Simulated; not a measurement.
Two members of one family (Series BeX2), computed with an electronic-structure code in the gas phase. The two geometries come from different levels. A negative affinity means that the extra electron isn't bound at that geometry and level; within about 0.2 eV of zero the sign isn't settled. Binding counts from free atoms in the multiplicity of their measured ground term, without zero-point energy. A dash marks a value that wasn't run or was left out as unsound. The structures are stationary points that may keep the symmetry of their start. Remarks come from the PBE and PBE0 runs and from stability tests at other levels; not every state was tested. A HOMO above zero means that the electron is unbound at that level and held by the basis, or that self-interaction error raises the level; the energy of removing that electron tells which.

First: Be(OMe)2 (singlet, charge 0, r2SCAN-D4/def2-SVP geometry).

Cartesian coordinates in Å:
```
Be 0.001 -0.014 0.013
O 1.298 0.360 0.375
C 2.574 0.747 0.712
H 2.663 0.945 1.798
H 2.871 1.672 0.181
H 3.314 -0.034 0.456
O -1.297 -0.391 -0.346
C -2.574 -0.743 -0.716
H -3.300 0.056 -0.474
H -2.907 -1.661 -0.195
H -2.643 -0.936 -1.804
```

```json
{"level": "PBE-D4/def2-SVP", "HOMO (eV)": "-5.92", "LUMO (eV)": "-0.23", "gap (eV)": "5.69", "vertical EA (eV)": "–", "binding per atom (eV)": "4.16"}
{"level": "PBE-D4/def2-TZVPD", "HOMO (eV)": "-6.15", "LUMO (eV)": "-0.70", "gap (eV)": "5.46", "vertical EA (eV)": "-0.61", "binding per atom (eV)": "4.12"}
{"level": "r2SCAN-D4/def2-TZVP", "HOMO (eV)": "-6.41", "LUMO (eV)": "-0.03", "gap (eV)": "6.38", "vertical EA (eV)": "–", "binding per atom (eV)": "4.04"}
{"level": "r2SCAN-D4/def2-TZVPD", "HOMO (eV)": "-6.45", "LUMO (eV)": "-0.11", "gap (eV)": "6.33", "vertical EA (eV)": "-0.76", "binding per atom (eV)": "4.05"}
{"level": "PBE0-D4/def2-SVP", "HOMO (eV)": "-7.49", "LUMO (eV)": "0.52", "gap (eV)": "8.02", "vertical EA (eV)": "–", "binding per atom (eV)": "4.07"}
```

Remarks: HOMO above zero (-1 doublet).

Second: Be(vinyl)2 (singlet, charge 0, PBE0-D4/def2-SVP geometry).

```
atom    x (Å)    y (Å)    z (Å)
 Be1   0.3900  -0.1117   0.2572
  C2  -0.1863   0.8415   1.5042
  C3  -1.4702   0.8120   1.9069
  H4   0.4591   1.5413   2.0590
  H5  -2.2166   0.1585   1.4372
  H6  -1.8551   1.4353   2.7250
  C7   0.9300  -1.0544  -1.0142
  C8   0.8807  -0.6431  -2.2956
  H9   1.3530  -2.0605  -0.8650
 H10   0.4819   0.3388  -2.5799
 H11   1.2336  -1.2577  -3.1347
```

Question: Estimate the same table for the second.

Answer: 
| level | HOMO (eV) | LUMO (eV) | gap (eV) | vertical EA (eV) | binding per atom (eV) |
| --- | --- | --- | --- | --- | --- |
| PBE-D4/def2-SVP | -6.66 | -1.72 | 4.94 | – | 4.30 |
| PBE-D4/def2-TZVPD | -6.75 | -1.84 | 4.91 | -0.40 | 4.27 |
| r2SCAN-D4/def2-TZVP | -6.91 | -1.54 | 5.37 | – | 4.18 |
| r2SCAN-D4/def2-TZVPD | -6.93 | -1.57 | 5.36 | -0.49 | 4.18 |
| PBE0-D4/def2-SVP | -7.77 | -0.81 | 6.96 | – | 4.24 |

Remarks: HOMO above zero (-1 doublet).

Timing: 22 timed runs behind this (inputs of 11 atoms) took 0.65 to 51 s of wall time each (median 7.3 s), on 2 to 4 threads of Arm Neoverse N1 or Arm Neoverse V1. Among them: PBE-D4/def2-SVP single point (2 runs), 0.65 to 1.9 s each on 2 to 4 threads; PBE0-D4/def2-SVP single point (2 runs), 0.7 to 2.2 s each on 2 to 4 threads; PBE-D4/def2-TZVPD single point (4 runs), 2 to 26 s each on 2 to 4 threads; r2SCAN-D4/def2-SVP relaxation, 8.5 s on 4 threads; r2SCAN-D4/def2-TZVP single point (6 runs), 2.6 to 31 s each on 2 to 4 threads; PBE0-D4/def2-SVP relaxation, 51 s on 2 threads. Launch command of the longest: `dft run in.yaml --threads 2 --pin off --events-out ev --progress --plain --max-ram 4352MiB`. This isn't a like-for-like benchmark. The hosts were shared with other jobs. The program was a development build.
